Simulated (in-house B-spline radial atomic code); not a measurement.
## Ionising Np³⁺ with different functionals

Computed with a radial B-spline atomic code at the basis-set limit: scalar-relativistic (spin-free X2C) Hamiltonian, Fermi nucleus of rms radius 5.74355 fm, spin-polarised at highest spin, spherical fractional occupations for the functionals, the average over the highest-spin determinants for Hartree-Fock. The ionisation energy is the difference of two self-consistent energies, [Rn] 5f4 → [Rn] 5f3, without Breit or QED terms; ε is the level of the shell that loses the electron (its least bound occupied spin orbital). There is no spin-orbit coupling in this Hamiltonian.

Hybrids are left out here: with spherical fractional occupations of an open shell their exact exchange keeps a self-interaction that integer-occupation calculations don't have.

```csv
method,rung,ΔSCF (eV),-ε(5f) (eV)
Hartree-Fock,Hartree-Fock,32.34,34.28
LDA VWN5,LDA,35.11,28.07
LDA PW92,LDA,35.10,28.06
LDA exchange-only,LDA,33.57,26.61
PBE,GGA,34.92,27.90
PBEsol,GGA,34.94,27.91
BLYP,GGA,34.65,27.63
RPBE,GGA,34.89,27.86
PW91,GGA,?,?
BP86,GGA,34.98,27.95
AM05,GGA,34.94,27.90
OLYP,GGA,35.25,28.16
TPSS,meta-GGA,?,?
SCAN,meta-GGA,34.86,27.85
r2SCAN,meta-GGA,34.79,27.78
revTPSS,meta-GGA,34.81,27.78
```

(1) What does TPSS give?

(2) What does PW91 give?

(3) How do they compare with the NIST value?

## Answers

(1) ΔSCF 34.79 eV, and -ε(5f) = 27.77 eV.

(2) ΔSCF 34.98 eV, and -ε(5f) = 27.95 eV.

(3) NIST lists 33.8 eV ± 0.4 (semi-empirical, ground level to ground level). Errors run from -1.46 to +1.45 eV. The correlated functionals all miss on the same side by more than they spread, so the cause is common to them (spin-orbit coupling, Breit-QED terms, multiplet and fine-structure energies, or a listed next ion that isn't the cheapest removal here) and closeness doesn't rank the functionals. Hartree-Fock also lacks correlation.

Run times: 16 timed runs behind this took 0.34 to 0.65 s of wall time each (median 0.38 s), on one thread (processor not recorded).
